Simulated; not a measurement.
Reactions of AlClFH2N, SMILES `[NH2][Al]([F])[Cl]`.

Calculated with an electronic-structure code (gas phase, PBE0-D4/def2-TZVP geometries, no zero-point term in ΔE). CCSD(T)/CBS is the MP2 limit (def2-TZVPP, def2-QZVPP) plus CCSD(T) − MP2 in def2-TZVPP, frozen cores. This one scheme is used for every species. Functionals use def2-TZVPP. B3LYP here is the variant with VWN-RPA as its local correlation; programs differ in this. def2 core potentials past Kr. For Ga, Se, Ta outer-core shells are correlated without core-valence functions, which leaves a few kJ/mol of doubt a bond. Scalar relativity is left out up to krypton. Each species was taken in one conformer, which may not be the lowest.

```
                                                                                               reaction  B3LYP-D4 (eV)  PBE-D4 (eV)  HF/CBS(def2) (eV)  CCSD(T)/CBS(def2) (eV)
                    `[NH2][Al]([F])[Cl]` + `[SiH3][GaH][SH]` → `[NH2][Al]([F])[SH]` + `[SiH3][GaH][Cl]`           0.25         0.25               0.20                    0.28
                                                 `[NH2][Al]([F])[Cl]` + H₂O → `[OH][Al]([F])[Cl]` + NH₃          -0.41        -0.39              -0.44                   -0.39
                          `[NH2][Al]([F])[Cl]` + `CS[SiH](F)Cl` → `C[S][Al]([NH2])[F]` + `F[SiH](Cl)Cl`           0.27         0.25               0.25                    0.26
`[NH2][Al]([F])[Cl]` + `[NH2][Ta]([OH])(=[S])[Cl]` → `[NH2][Al]([OH])[F]` + `[NH2][Ta](=[S])([Cl])[Cl]`           0.11         0.13               0.19                    0.08
                                                `[NH2][Al]([F])[Cl]` + H₂S → `[NH2][Al]([F])[SH]` + HCl           0.53         0.46               0.64                    0.52
                                                `[NH2][Al]([F])[Cl]` + H₂O → `[NH2][Al]([OH])[F]` + HCl           0.30         0.35               0.34                    0.34
                                             `[NH2][Al]([F])[Cl]` + CH₃OH → `C[O][Al]([NH2])[Cl]` + H–F           0.50         0.50               0.59                    0.50
                                               `[NH2][Al]([F])[Cl]` + PH₃ → `[NH2][Al]([F])[PH2]` + HCl           1.18         1.03               1.40                    1.17
                                  `[NH2][Al]([F])[Cl]` + `C[SiH3]` → `[NH2][Al]([Cl])[CH2][SiH3]` + H–F           1.75         1.61               2.00                    1.69
                                           `[NH2][Al]([F])[Cl]` + `C[SeH]` → `C[Se][Al]([F])[Cl]` + NH₃          -0.20        -0.29              -0.10                   -0.24
```

Largest T1 diagnostic: 0.020, for `[NH2][Ta]([OH])(=[S])[Cl]`.

Wall-clock times of runs on species here (2 to 12 atoms): PBE-D4/def2-TZVPP single point (24 runs), 0.2 to 3.6 s each on 2 to 4 threads; PBE0-D4/def2-TZVPP single point (24 runs), 0.15 to 4.8 s each on 2 to 4 threads; CCSD(T)/def2-QZVPP single point (9 runs), 0.75 to 87 s each on 2 threads, plus one NVIDIA H100 GPU for 2 of the runs; PBE0-D4/def2-TZVP relaxation (24 runs), 0.6 s to 2 min each on 2 to 4 threads; CCSD(T)/def2-TZVPP single point (23 runs), 0.25 s to 4.2 min each on 2 to 4 threads, plus one NVIDIA H100 GPU for 2 of the runs; PBE0-D4/def2-TZVP vibrational analysis (22 runs), 0.8 s to 2.7 min each on 2 to 4 threads. They ran on various AMD EPYC, Arm Neoverse and Intel Xeon processors (where recorded). Some hosts and some GPUs were shared, and the program was a development build.
